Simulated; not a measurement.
Results at the PBE0-D4/def2-TZVP geometry: size of the dipole moment (PBE/def2-TZVPP) 1.03 D; HOMO energy (PBE0/def2-TZVPP) -7.82 eV; LUMO energy (B3LYP/def2-TZVPP) 0.09 eV.

Each molecule was computed in one conformer, which needn't be the lowest.

(1) Which molecule gave them?
A. `B1C[SiH2][SiH2]O1`
B. `NCO[SiH3]`
C. `OC(O)=S`
D. `CC[CH2][SnH3]`

Answers

(1) D. The others give `B1C[SiH2][SiH2]O1`: 1.10, -7.75, -0.51; `NCO[SiH3]`: 0.32, -7.68, 0.14; `OC(O)=S`: 3.25, -6.89, -1.12.

B3LYP here is the variant with VWN-RPA as its local correlation; programs differ in this.

Wall-clock times of runs on species here: PBE0-D4/def2-TZVP vibrational analysis (2 runs), 34 s to 2.6 min each. They ran on 2 threads of Arm Neoverse V2 or Intel Xeon Platinum 8581C. Shared hosts; development build.
